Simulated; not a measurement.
`C[SiH]([SiH3])[SeH]` + H₂S → `C[SiH](S)[SeH]` + SiH₄  (cleavage of the Si–Si bond)

Computed with an electronic-structure code on PBE0-D4/def2-TZVP structures; ΔE is electronic, products minus reactants. CCSD(T)/CBS adds triple-zeta CCSD(T) − MP2 to the extrapolated MP2 energy (def2 sets, frozen cores). This one scheme is used for every species. DFT in def2-TZVPP. B3LYP here is the variant with VWN-RPA as its local correlation; programs differ in this. For Se outer-core shells are correlated without core-valence functions, which leaves a few kJ/mol of doubt a bond. Scalar relativity is left out up to krypton. Each species was taken in one conformer, which may not be the lowest.

`C[SiH]([SiH3])[SeH]`:

Z-matrix (Å, degrees):
```
C
Si 1 1.871
H 1 1.092 2 110.7
H 1 1.093 2 110.1 3 119.6
H 1 1.092 2 110.9 3 -120.5
Si 2 2.338 1 112.8 3 177.6
Se 2 2.294 1 105.8 3 59.2
H 2 1.490 1 110.0 3 -59.3
H 6 1.488 2 109.6 1 -53.4
H 6 1.490 2 111.7 1 67.1
H 6 1.488 2 109.6 1 -172.7
H 7 1.469 2 93.5 1 175.8
```

H₂S:

Z-matrix (Å, degrees):
```
S
H 1 1.341
H 1 1.341 2 92.3
```

`C[SiH](S)[SeH]`:

Cartesian coordinates in Å:
```
C 0.157 0.704 1.064
Si 0.446 -0.295 -0.481
S -0.885 0.318 -2.041
Se 0.131 -2.529 -0.190
H 0.830 0.367 1.856
H -0.873 0.592 1.407
H 0.346 1.764 0.876
H 1.867 -0.203 -0.905
H -0.745 1.632 -1.791
H -1.273 -2.351 0.206
```

SiH₄:

Z-matrix (Å, degrees):
```
Si
H 1 1.485
H 1 1.485 2 109.5
H 1 1.485 2 109.5 3 -120.0
H 1 1.485 2 109.5 3 120.0
```

Problem. Is it downhill or uphill in electronic energy at CCSD(T)/CBS, and by how much? (An estimate is asked.)

Solution. The calculation gave: Downhill: ΔE = -14.8 kcal/mol.

Problem. What do these levels give: PBE-D4, r2SCAN-D4, PBE0-D4, ωB97X-V, B2PLYP, PBE, B3LYP, MP2/def2-TZVPP, CCSD(T)/def2-TZVPP, MP2/def2-QZVPP, SCS-MP2/def2-QZVPP, CCSD/CBS(def2)? (Estimate.)

Solution. The calculation gave: PBE-D4 -12.5, r2SCAN-D4 -14.4, PBE0-D4 -13.1, ωB97X-V -14.5, B2PLYP -15.4, PBE -12.5, B3LYP -14.4, MP2/def2-TZVPP -16.7, CCSD(T)/def2-TZVPP -14.4, MP2/def2-QZVPP -16.9, SCS-MP2/def2-QZVPP -16.6, CCSD/CBS(def2) -14.8 kcal/mol.

Largest T1 diagnostic among the species: 0.011.

From PBE to PBE0 (25 % exact exchange), in def2-TZVPP and without D4, ΔE moves by −0.7 kcal/mol.

Wall-clock times of runs on species here (3 to 12 atoms): PBE-D4/def2-TZVPP single point (4 runs), 0.2 to 3.2 s each on 2 to 4 threads; r2SCAN-D4/def2-TZVPP single point (4 runs), 0.45 to 6.5 s each on 2 to 4 threads; PBE0-D4/def2-TZVP vibrational analysis (2 runs), 2.9 to 9 s each on 2 threads; CCSD(T)/def2-QZVPP single point (2 runs), 8 to 12 s each on 2 threads; PBE0-D4/def2-TZVP relaxation (4 runs), 0.6 to 40 s each on 2 to 4 threads; CCSD(T)/def2-TZVPP single point (4 runs), 0.3 s to 5.2 min each on 2 to 4 threads. The processor was Arm Neoverse V1 (where recorded). Some hosts were shared, so the times are rough. The program was a development build.
